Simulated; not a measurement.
`[CH3][SnH]([F])[CH2]Cl` + `CCF` → `FCCCCl` + `[CH3][SnH2][F]`  (formal exchange of groups at a C–Sn bond)

Computed with an electronic-structure code on PBE0-D4/def2-TZVP structures; ΔE is electronic, products minus reactants. CBS: MP2 limit from def2 TZ/QZ plus the TZ coupled-cluster correction, frozen cores. DFT in def2-TZVPP. Elements past krypton have def2 core potentials. For Sn outer-core shells are correlated without core-valence functions, which leaves a few kJ/mol of doubt a bond. One conformer a species, not always the lowest.

`[CH3][SnH]([F])[CH2]Cl`:

Cartesian coordinates in Å:
```
C -0.327 -0.838 1.581
Sn 0.796 -0.181 -0.093
F 1.228 -1.782 -1.091
C -0.388 0.970 -1.470
Cl -0.976 2.418 -0.606
H -0.816 0.014 2.052
H -1.082 -1.547 1.242
H 0.327 -1.326 2.303
H 2.299 0.560 0.224
H -1.254 0.409 -1.815
H 0.192 1.303 -2.328
```

`CCF`:

Z-matrix (Å, degrees):
```
C
C 1 1.504
H 1 1.092 2 110.8
H 1 1.093 2 109.9 3 119.7
H 1 1.091 2 110.8 3 -120.6
F 2 1.386 1 110.1 3 60.3
H 2 1.094 1 111.6 3 179.4
H 2 1.094 1 111.6 3 -58.8
```

`FCCCCl`:

```xyz
11

F    -1.056    1.613   -0.574
C    -0.031    1.252    0.287
C    -0.122   -0.220    0.598
C     0.024   -1.110   -0.615
Cl    1.662   -1.005   -1.324
H    -0.133    1.850    1.196
H     0.915    1.497   -0.203
H    -1.097   -0.427    1.054
H     0.643   -0.470    1.339
H    -0.133   -2.156   -0.359
H    -0.674   -0.825   -1.401
```

`[CH3][SnH2][F]`:

Cartesian coordinates in Å:
```
C 1.137 -0.245 0.072
Sn -0.956 0.118 0.061
F -1.233 1.264 -1.469
H 1.421 -0.751 -0.850
H 1.667 0.704 0.141
H 1.409 -0.871 0.923
H -1.527 1.034 1.383
H -1.917 -1.254 -0.260
```

```
             level  ΔE (kJ/mol)  difference from CCSD(T)/CBS
         r2SCAN-D4         13.7                         -5.3
            B2PLYP         16.1                         -2.9
    MP2/def2-TZVPP         18.0                         -1.0
SCS-MP2/def2-TZVPP         16.1                         -2.9
   CCSD/def2-TZVPP         13.0                         -6.0
CCSD(T)/def2-TZVPP         14.2                         -4.8
    MP2/def2-QZVPP         20.8                          1.8
SCS-MP2/def2-QZVPP         18.7                         -0.3
      HF/CBS(def2)          7.5                        -11.5
    CCSD/CBS(def2)         17.8                         -1.2
       CCSD(T)/CBS         19.0                            0
```

Largest T1 diagnostic among the species: 0.013.

In def2-TZVPP, CCSD(T) changes the Hartree–Fock value by +7.1 kJ/mol (the triples alone add +1.2 kJ/mol) and MP2 changes it by +10.9 kJ/mol. From PBE to PBE0 (25 % exact exchange), in def2-TZVPP and without D4, ΔE moves by −3.4 kJ/mol.

CCSD(T)/CBS has its own doubt, a few kJ/mol and more with outer-core shells, so smaller differences from it don't rank the levels.

Wall times of runs on species here (8 to 11 atoms): PBE0-D4/def2-TZVPP single point (4 runs), 1.6 to 6 s each on 2 to 4 threads; r2SCAN-D4/def2-TZVPP single point (4 runs), 3 to 7.5 s each on 2 to 4 threads; MP2/def2-QZVPP single point (4 runs), 4.3 to 26 s each on 2 to 4 threads, plus one NVIDIA H100 GPU for one of the runs; PBE0-D4/def2-TZVP relaxation (4 runs), 9.5 to 69 s each on 2 to 4 threads, plus one NVIDIA H100 GPU for one of the runs; CCSD(T)/def2-TZVPP single point (4 runs), 6 s to 2.4 min each on 2 to 4 threads, plus one NVIDIA H100 GPU for one of the runs; PBE0-D4/def2-TZVP vibrational analysis (2 runs), 30 to 89 s each on 2 threads. They ran on AMD EPYC 7R13 or Arm Neoverse V2 (where recorded). Some hosts and some GPUs were shared, and the program was a development build.
